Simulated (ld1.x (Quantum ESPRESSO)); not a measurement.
## Building the PAW potential for americium (Am) (LDA (PZ), scalar-relativistic).

| Property | Result |
| --- | --- |
| Element | americium (Am) |
| Generator | ld1.x (Quantum ESPRESSO) 7.5 |
| Type | PAW |
| Functional | LDA (PZ) |
| Relativity | scalar-relativistic |
| Frozen core | [Rn] |
| Valence charge | 9 |
| Reference configuration | 5f7 6d0 7s1.5 7p0.5 |
| Partial waves | 7s (bound): rcut 2.85, rcutus 3.05 bohr; 7s channel at 3.25 Ry: rcut 2.85, rcutus 3.05 bohr; 7p (bound): rcut 2.95, rcutus 4.05 bohr; 7p channel at 0.25 Ry: rcut 2.95, rcutus 4.05 bohr; 6d (bound, empty): rcut 4.00, rcutus 4.50 bohr; 6d channel at 3.05 Ry: rcut 4.00, rcutus 4.50 bohr; 5f (bound): rcut 1.65, rcutus 1.85 bohr; 5f channel at 1.45 Ry: rcut 1.65, rcutus 1.85 bohr |
| Local potential | all-electron potential smoothed inside 4.30 bohr (lloc = -1) |
| Core correction | Bessel-smoothed model core, default radius (core density twice the valence density) |
| Augmentation charge | PSQ, inside the norm-conserving radii |

All-electron outer shells of the reference configuration (LDA (PZ), scalar-relativistic, ld1.x):

| shell | level (eV) | outermost node (bohr) | outermost maximum (bohr) |
| --- | --- | --- | --- |
| 6s | -51.92 | 0.73 | 1.26 |
| 6p | -23.87 | 0.83 | 1.52 |
| 7s | -4.61 | 1.65 | 3.35 |
| 5f | -3.51 | 0.41 | 0.96 |
| 6d | -1.98 | 1.01 | 2.42 |
| 7p | -1.42 | 2.14 | 5.06 |

Does this generation succeed?

No. ld1.x (Quantum ESPRESSO) 7.5 stopped with "new_paw_hamiltonian: negative rho": the pseudo-density turned negative during the self-consistent test, most likely because a state had been found with a wrong node count and its wave set to zero before. Before that it printed "Warning: n=1, l=0 expected 0 nodes, found 1".

Timing: the calculation behind this lasted 0.62 s of wall time on one thread (processor not recorded).
